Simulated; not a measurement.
```yaml
crystal:
  periodic: [false, false, false]
  atoms:
    - {symbol: C, position_ang: [0.450765, -2.228677, 0.451054]}
    - {symbol: C, position_ang: [-1.345014, 1.348146, -1.343124]}
    - {symbol: C, position_ang: [0.433345, -0.434844, -1.342463]}
    - {symbol: C, position_ang: [-1.341926, -0.433913, 0.436204]}
    - {symbol: C, position_ang: [0.454738, -0.455487, 2.226842]}
    - {symbol: C, position_ang: [0.437297, 1.340887, 0.435902]}
    - {symbol: C, position_ang: [2.227482, -0.456222, 0.450697]}
    - {symbol: C, position_ang: [-2.227543, 0.456346, -0.450646]}
    - {symbol: C, position_ang: [-0.437431, -1.340971, -0.435840]}
    - {symbol: C, position_ang: [1.345020, -1.348192, 1.343052]}
    - {symbol: C, position_ang: [-0.454673, 0.455433, -2.226873]}
    - {symbol: C, position_ang: [-0.450712, 2.228578, -0.451152]}
    - {symbol: C, position_ang: [1.341793, 0.433895, -0.436183]}
    - {symbol: C, position_ang: [-0.433449, 0.434745, 1.342528]}
    - {symbol: H, position_ang: [1.077529, -2.891816, -0.184029]}
    - {symbol: H, position_ang: [-0.183428, -2.891066, 1.079515]}
    - {symbol: H, position_ang: [-1.986333, 1.990955, -1.983550]}
    - {symbol: H, position_ang: [1.075384, -1.078619, -1.984668]}
    - {symbol: H, position_ang: [-1.983323, -1.076979, 1.079744]}
    - {symbol: H, position_ang: [-0.179330, -1.083500, 2.889776]}
    - {symbol: H, position_ang: [1.084433, 0.177174, 2.889515]}
    - {symbol: H, position_ang: [1.082134, 1.980766, 1.079210]}
    - {symbol: H, position_ang: [2.889138, -1.084629, -0.184315]}
    - {symbol: H, position_ang: [2.891419, 0.176605, 1.078897]}
    - {symbol: H, position_ang: [-2.891820, -0.176262, -1.078705]}
    - {symbol: H, position_ang: [-2.888872, 1.084999, 0.184473]}
    - {symbol: H, position_ang: [-1.082284, -1.980840, -1.079138]}
    - {symbol: H, position_ang: [1.986388, -1.990968, 1.983467]}
    - {symbol: H, position_ang: [-1.084298, -0.177111, -2.889722]}
    - {symbol: H, position_ang: [0.179571, 1.083422, -2.889673]}
    - {symbol: H, position_ang: [0.183731, 2.890707, -1.079624]}
    - {symbol: H, position_ang: [-1.077418, 2.891960, 0.183722]}
    - {symbol: H, position_ang: [1.983061, 1.077049, -1.079777]}
    - {symbol: H, position_ang: [-1.075406, 1.078450, 1.984875]}
basis:
  gaussian: {orbitals: STO-3G, fitting: {mean_field: cc-pVTZ-jkfit}}
total_charge: 1
magnetization: {spin_polarized: false, initial_magnetization: 1}
hamiltonian: {xc: {name: SPW92}}
output: {forces: true}
```

```sh
$ dft run in.yaml --threads 2 --pin off --events-out ev --progress --plain --max-ram 32768MiB --backend cuda --devices 0, --max-vram 18GiB
```

Output, abridged:

```
Functional definition: SPW92
1706 factors; integrals over basis functions are off by at most 8.1e-4 eV
mean field evaluation 1: about -14524.6906 eV, gradient 1.5e1 eV
mean field evaluation 2: about -14524.7192 eV, gradient 1.5e1 eV
mean field evaluation 4: about -14525.2447 eV, gradient 5.6e0 eV
mean field evaluation 8: about -14525.3339 eV, gradient 1.5e0 eV
mean field evaluation 16: about -14525.3468 eV, gradient 1.0e-2 eV
mean field evaluation 32: about -14525.3471 eV, gradient 5.8e-9 eV
mean field evaluation 64: about -14525.3441 eV, gradient 8.0e-2 eV
mean field evaluation 96: about -14525.3470 eV, gradient 2.2e-3 eV
mean field evaluation 128: about -14525.3470 eV, gradient 1.0e-2 eV
mean field evaluation 160: about -14525.3471 eV, gradient 1.3e-6 eV
mean field evaluation 192: about -14525.2742 eV, gradient 1.0e0 eV
mean field -14525.34709446 eV, -533.7966600875 hartree, gradient 6.6e-9 eV, S^2 0.750000; 12 other end points of the search recorded, 0 dependent functions left out
reference -14525.34713175 eV, -533.7966614579 hartree; 52, 51 occupied and 38, 39 virtual orbitals, 1706 factors
Total energy: -14525.34713175 eV, -533.7966614579 hartree
Atom 0 at     0.450765    -2.228677     0.451054 Å, force     0.546797    -1.494598     0.872911 eV/Å
Atom 1 at    -1.345014     1.348146    -1.343124 Å, force     0.784459    -1.123616     1.120470 eV/Å
Atom 2 at     0.433345    -0.434844    -1.342463 Å, force     0.675135    -1.192648     1.131787 eV/Å
Atom 3 at    -1.341926    -0.433913     0.436204 Å, force     0.814475    -1.249704     1.246408 eV/Å
Atom 4 at     0.454738    -0.455487     2.226842 Å, force     0.547936    -0.876721     1.493288 eV/Å
Atom 5 at     0.437297     1.340887     0.435902 Å, force     0.674704    -1.134201     1.190462 eV/Å
Atom 6 at     2.227482    -0.456222     0.450697 Å, force     1.053301    -0.903872     0.901371 eV/Å
Atom 7 at    -2.227543     0.456346    -0.450646 Å, force    -1.052605     0.904559    -0.900845 eV/Å
Atom 8 at    -0.437431    -1.340971    -0.435840 Å, force    -0.674754     1.134994    -1.189742 eV/Å
Atom 9 at     1.345020    -1.348192     1.343052 Å, force    -0.783793     1.123683    -1.120463 eV/Å
Atom 10 at    -0.454673     0.455433    -2.226873 Å, force    -0.548653     0.876299    -1.493572 eV/Å
Atom 11 at    -0.450712     2.228578    -0.451152 Å, force    -0.546667     1.495224    -0.873355 eV/Å
Atom 12 at     1.341793     0.433895    -0.436183 Å, force    -0.814744     1.248933    -1.246990 eV/Å
Atom 13 at    -0.433449     0.434745     1.342528 Å, force    -0.674480     1.192603    -1.131817 eV/Å
Atom 14 at     1.077529    -2.891816    -0.184029 Å, force    -0.168123     0.177768    -0.075853 eV/Å
Atom 15 at    -0.183428    -2.891066     1.079515 Å, force     0.045140     0.181433    -0.092696 eV/Å
Atom 16 at    -1.986333     1.990955    -1.983550 Å, force    -0.102873     0.254568    -0.254198 eV/Å
Atom 17 at     1.075384    -1.078619    -1.984668 Å, force    -0.208805     0.093802    -0.190227 eV/Å
Atom 18 at    -1.983323    -1.076979     1.079744 Å, force     0.024174     0.117515    -0.117577 eV/Å
Atom 19 at    -0.179330    -1.083500     2.889776 Å, force     0.044921     0.092874    -0.181255 eV/Å
Atom 20 at     1.084433     0.177174     2.889515 Å, force    -0.168259     0.076456    -0.177332 eV/Å
Atom 21 at     1.082134     1.980766     1.079210 Å, force    -0.208609     0.190301    -0.093214 eV/Å
Atom 22 at     2.889138    -1.084629    -0.184315 Å, force    -0.218289     0.133302    -0.053624 eV/Å
Atom 23 at     2.891419     0.176605     1.078897 Å, force    -0.218094     0.053696    -0.132828 eV/Å
Atom 24 at    -2.891820    -0.176262    -1.078705 Å, force     0.218482    -0.054300     0.132838 eV/Å
Atom 25 at    -2.888872     1.084999     0.184473 Å, force     0.218058    -0.133688     0.053266 eV/Å
Atom 26 at    -1.082284    -1.980840    -1.079138 Å, force     0.208609    -0.190422     0.093062 eV/Å
Atom 27 at     1.986388    -1.990968     1.983467 Å, force     0.102781    -0.254659     0.254068 eV/Å
Atom 28 at    -1.084298    -0.177111    -2.889722 Å, force     0.168103    -0.076793     0.177600 eV/Å
Atom 29 at     0.179571     1.083422    -2.889673 Å, force    -0.045376    -0.092667     0.181489 eV/Å
Atom 30 at     0.183731     2.890707    -1.079624 Å, force    -0.045536    -0.180950     0.092439 eV/Å
Atom 31 at    -1.077418     2.891960     0.183722 Å, force     0.168050    -0.177734     0.076420 eV/Å
Atom 32 at     1.983061     1.077049    -1.079777 Å, force    -0.024008    -0.117974     0.117850 eV/Å
Atom 33 at    -1.075406     1.078450     1.984875 Å, force     0.208543    -0.093460     0.189857 eV/Å
Dipole moment:     0.000059     0.000026     0.000018 e Å
```

It took 56 s on 2 threads of AMD EPYC 7R13 on a shared host and a share (18 GiB) of an NVIDIA H100 80GB HBM3, peak host memory 0.82 GiB.

With spin_polarized false and unpaired electrons the run is restricted open-shell.

The dipole of an ion depends on the origin.
